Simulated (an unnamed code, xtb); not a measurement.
Stretching the Be1–H2 bond in CH4Be (SMILES [BeH][CH3]) (multiplicity 1 held, fragments rigid). Energies count from the point at 1.332 Å.
Geometry at that point (charge 0, multiplicity 1):
```json
[
 {"atom": "Be", "x (Å)": "-0.9385", "y (Å)": "-0.4948", "z (Å)": "-0.1342"},
 {"atom": "H", "x (Å)": "-2.1072", "y (Å)": "-1.1109", "z (Å)": "-0.3012"},
 {"atom": "C", "x (Å)": "0.5312", "y (Å)": "0.2800", "z (Å)": "0.0759"},
 {"atom": "H", "x (Å)": "1.0155", "y (Å)": "-0.0062", "z (Å)": "1.0158"},
 {"atom": "H", "x (Å)": "0.4218", "y (Å)": "1.3697", "z (Å)": "0.0949"},
 {"atom": "H", "x (Å)": "1.2371", "y (Å)": "0.0463", "z (Å)": "-0.7283"}
]
```

R- and RO- levels are restricted; in cc, def2 and unpolarised 6-31G sets they are followed outwards from rest. Levels need not reach the same state.

Cores are frozen in the correlated methods.

The values were computed with the unnamed code (Gaussian basis) for Hartree–Fock, density functionals and correlated methods; xtb for the GFN methods. Each number belongs to the level named beside it. The GFN methods have no spin term and hold the electronic entropy of 300 K.

Q: One of these levels gives 5.423 eV for the energy at R = 4.261 Å. Which?
A. R-MP2/aug-cc-pVDZ
B. GFN2-xTB
C. R-HF/aug-cc-pVDZ
D. R-CCSD/aug-cc-pVDZ

A: A, R-MP2/aug-cc-pVDZ. The others give 4.955 (GFN2-xTB), 6.338 (R-HF/aug-cc-pVDZ), 4.197 (R-CCSD/aug-cc-pVDZ). At 4.261 Å the bond is all but broken, where R-HF and R-MP2 lie far too high and restricted coupled cluster tends to end too high or turn over: that is a failure of these methods, and their values are not the bond's true energy.

Doubts at one or more of the structures used: a restricted determinant that unrestricted orbitals would lower (R-HF/aug-cc-pVDZ, R-MP2/aug-cc-pVDZ, R-CCSD/aug-cc-pVDZ); other coupled-cluster roots lie near (R-CCSD/aug-cc-pVDZ); T1 above 0.05 (R-CCSD/aug-cc-pVDZ).

The unnamed code is a quantum-chemistry and plane-wave program.
